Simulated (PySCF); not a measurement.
# Finite-field polarisability of Al⁻ (aluminium, charge -1)

[Ne] 3s2 3p2, high-spin 3P determinant. Computed with PySCF 2.14 in def2-TZVPPD, with the non-relativistic Hamiltonian (point nucleus). Frozen: [Ne]. Energy changes in a uniform field (μhartree):

```tsv
axis	F (au)	HF	MP2	CCSD	CCSD(T)
x	0.0014	-97.767	-87.606	-92.038	-91.697
x	0.0028	-390.896	-350.515	-368.026	-366.661
y	0.0011	-100.945	-93.836	-93.709	-93.055
y	0.0022	-403.279	-374.876	-374.368	-371.754
```

By symmetry the remaining axis equals y.

Question: Derive α along x at CCSD(T) from the two fields.

Answer: With ΔE = −αF²/2 − γF⁴/24, α = −(16 ΔE(F) − ΔE(2F))/(6F²) = 93.58 bohr³.

Question: And the mean polarisability at each level?

Answer: The components xx, yy, zz at CCSD(T) are 93.58, 153.9, 153.9, the third axis being equal by symmetry to one of the two computed. Means: HF 144.5, MP2 133.2, CCSD 134.6, CCSD(T) 133.8 bohr³.

The polarisability of an anion needs two sets of diffuse s and p functions; this basis lacks them, so these values show the method and not the converged property.
